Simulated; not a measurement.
Reactions of `N=CBO`.

Gas-phase electronic energies from the program, PBE0-D4/def2-TZVP geometries. CCSD(T)/CBS is the MP2 limit (def2-TZVPP, def2-QZVPP) plus CCSD(T) − MP2 in def2-TZVPP, frozen cores. This one scheme is used for every species. Functionals use def2-TZVPP. B3LYP here is the variant with VWN-RPA as its local correlation; programs differ in this. def2 core potentials past Kr. For Se, Sn outer-core shells are correlated without core-valence functions, which leaves a few kJ/mol of doubt a bond. Scalar relativity is left out up to krypton. One conformer a species, not always the lowest.

```json
{"reaction": "`N=CBO` + `N#CO` → `N#COBO` + `C=N`", "B3LYP-D4 (kJ/mol)": "-110", "B2PLYP (kJ/mol)": "-112"}
{"reaction": "`N=CBO` + `FCF` → `N=CC(F)F` + `BO`", "B3LYP-D4 (kJ/mol)": "33", "B2PLYP (kJ/mol)": "33"}
{"reaction": "`N=CBO` + `C[SiH2]NCO` → `OBNCO` + `C[SiH2]C=N`", "B3LYP-D4 (kJ/mol)": "-37", "B2PLYP (kJ/mol)": "-37"}
{"reaction": "`N=CBO` + `CS[SiH2]O` → `CS[SiH2]BO` + `N=CO`", "B3LYP-D4 (kJ/mol)": "138", "B2PLYP (kJ/mol)": "146"}
{"reaction": "`N=CBO` + `N[SiH2][SeH]` → `N=CBN` + `O[SiH2][SeH]`", "B3LYP-D4 (kJ/mol)": "-27", "B2PLYP (kJ/mol)": "-27"}
{"reaction": "`N=CBO` + `C[NH][AlH][NH2]` → `CNBO` + `N=[CH][AlH][NH2]`", "B3LYP-D4 (kJ/mol)": "-12", "B2PLYP (kJ/mol)": "-11"}
{"reaction": "`N=CBO` + HCl → `OBCl` + `C=N`", "B3LYP-D4 (kJ/mol)": "-79", "B2PLYP (kJ/mol)": "-81"}
{"reaction": "`N=CBO` + `OCS` → `OBSCO` + `C=N`", "B3LYP-D4 (kJ/mol)": "-68", "B2PLYP (kJ/mol)": "-66"}
{"reaction": "`N=CBO` + `FC([SiH3])CCl` → `OBC(F)[SiH3]` + `N=CCCl`", "B3LYP-D4 (kJ/mol)": "-5", "B2PLYP (kJ/mol)": "-3"}
{"reaction": "`N=CBO` + `CC#[C][SnH3]` → `CC#CBO` + `N=[CH][SnH3]`", "B3LYP-D4 (kJ/mol)": "6", "B2PLYP (kJ/mol)": "11"}
```

Problem. Give the CCSD(T)/CBS values in the same order. (Estimate.)

Solution. The program gave: -107, 34, -33, 150, -25, -8, -77, -65, 0, 16 kJ/mol.

Largest T1 diagnostic: 0.015, for `N#COBO`.

Wall times of runs on species here (2 to 14 atoms): PBE0-D4/def2-TZVPP single point (29 runs), 0.2 to 4.5 s each on 2 to 4 threads; MP2/def2-QZVPP single point (21 runs), 7.5 to 41 s each on 2 to 4 threads; CCSD(T)/def2-QZVPP single point (8 runs), 0.95 s to 9.2 min each on 2 threads, plus one NVIDIA H100 GPU for 2 of the runs; PBE0-D4/def2-TZVP vibrational analysis (22 runs), 1.5 s to 3.1 min each on 2 threads. They ran on various AMD EPYC, Arm Neoverse and Intel Xeon processors (where recorded). Some hosts and some GPUs were shared with other jobs. The program was a development build.
